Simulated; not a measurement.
An input meant for Pd₁₉C (charge 0, singlet).

```yaml
crystal:
  periodic: [false, false, false]
  atoms:
    - {symbol: C, position_ang: [-0.719934, -2.121160, 0.775858]}
    - {symbol: Pd, position_ang: [-2.253012, -1.416388, 1.764476]}
    - {symbol: Pd, position_ang: [-2.623759, -0.370272, -0.800800]}
    - {symbol: Pd, position_ang: [-2.246451, 1.046628, 1.213159]}
    - {symbol: Pd, position_ang: [-2.516506, 2.494692, -1.309028]}
    - {symbol: Pd, position_ang: [-1.804869, -3.240113, 0.203110]}
    - {symbol: Pd, position_ang: [-0.289385, -1.869010, -1.177379]}
    - {symbol: Pd, position_ang: [-0.434702, 0.921769, -1.097440]}
    - {symbol: Pd, position_ang: [0.286317, 2.473811, 1.239310]}
    - {symbol: Pd, position_ang: [-2.133497, 3.803071, 0.870930]}
    - {symbol: Pd, position_ang: [0.070996, -4.517859, -0.963926]}
    - {symbol: Pd, position_ang: [0.803778, -3.126454, 1.150376]}
    - {symbol: Pd, position_ang: [0.318249, -0.343043, 1.107290]}
    - {symbol: Pd, position_ang: [1.877987, 2.330942, -1.630801]}
    - {symbol: Pd, position_ang: [-0.318890, 3.673979, -0.990710]}
    - {symbol: Pd, position_ang: [2.298657, -2.860338, -1.129570]}
    - {symbol: Pd, position_ang: [2.653119, -1.297746, 1.001497]}
    - {symbol: Pd, position_ang: [1.959162, -0.412607, -1.158088]}
    - {symbol: Pd, position_ang: [2.434430, 1.401474, 0.794091]}
    - {symbol: Pd, position_ang: [2.131323, 3.914406, 0.567996]}
basis:
  gaussian: {orbitals: def2-SVP, fitting: {mean_field: def2-universal-jkfit}}
hamiltonian: {xc: {name: r2SCAN50}}
scf: {lower_state_search: light}
relax: {f_tol: 0.0001, max_steps: 1}
```

```sh
$ dft run in.yaml --threads 4 --pin off --events-out ev --progress --plain --max-ram 66560MiB --backend cuda --devices 0, --max-vram 37GiB
```

Shortened log:

```
Functional definition: r2SCAN50
4920 factors; integrals over basis functions are off by at most 5.0e-2 eV
mean field evaluation 1: about -67080.3554 eV, gradient 1.5e2 eV
mean field evaluation 2: about -63965.8824 eV, gradient 1.2e3 eV
mean field evaluation 4: about -66968.1105 eV, gradient 2.4e2 eV
mean field evaluation 8: about -67129.2543 eV, gradient 1.9e-1 eV
mean field evaluation 16: about -67129.2673 eV, gradient 2.5e-5 eV
mean field evaluation 32: about -67129.0510 eV, gradient 1.4e0 eV
mean field -67129.26733202 eV, -2466.9550726000 hartree, gradient 2.5e-5 eV, S^2 0.000000; 6 other end points of the search recorded, 0 dependent functions left out
reference -67129.26735137 eV, -2466.9550733111 hartree; 174, 174 occupied and 429, 429 virtual orbitals, 4920 factors
relax step   1: F+E_penalty+E_count = -67129.26733202 eV  Δ(F+E_penalty+E_count) = +0.000e0 eV  max|allowed force component| = 6.586e0 eV/Å  Δτ_max = 0.0000 Å  (265 SCF iters, accepted)
Error: geometry relaxation did not converge after 1 steps: max|allowed force component| = 6.59e0 eV/Å (threshold 1.0e-4). Raise `relax.max_steps` over both its present limit and 1, loosen `relax.f_tol`, or start from a geometry closer to equilibrium. Where this run's directory can be resumed (`checkpoint.write`), a resume goes on for up to `relax.max_steps` more
```

(1) What is wrong with this run?

## Answers

(1) The relaxation is allowed too few steps for its threshold. The SCF steps converged, but the relaxation ran out of steps.

Run time: the run behind this (20 atoms in its input) lasted 26 s of wall time on one NVIDIA H100 GPU, with 4 threads of AMD EPYC 7R13. The host and GPU were shared, so the time is rough. The program was a development build.
